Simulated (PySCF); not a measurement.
## Bond curve of At2

Set-up: PySCF, scalar-relativistic core potentials, basis sets At def2-SVP with ECP60. Energies in eV from At + At in their ground configurations at the same level. State: ¹Σg⁺ (singlet), closed shell.

All columns are ωB97X.

```
R (Å)  E (eV)  HOMO (eV)  LUMO (eV)  Mayer bond order  ⟨S²⟩
2.483  -0.148      -8.49      -0.18              1.10  0.00
2.598  -0.909      -8.66      -0.75              1.09  0.00
2.714  -1.308      -8.82      -1.28              1.07  0.00
2.800  -1.441      -8.92      -1.64              1.06  0.00
2.887  -1.474      -9.02      -1.97              1.05  0.00
2.974  -1.433      -9.11      -2.28              1.04  0.00
3.089  -1.299      -9.22      -2.65              1.04  0.00
3.233  -1.053      -9.33      -3.06              1.03  0.00
3.407  -0.700      -9.44      -3.48              1.02  0.00
3.638  -0.207      -9.56      -3.94              1.01  0.00
```

These are scalar-relativistic numbers at best; spin–orbit coupling would shift them, the dissociation energy most.
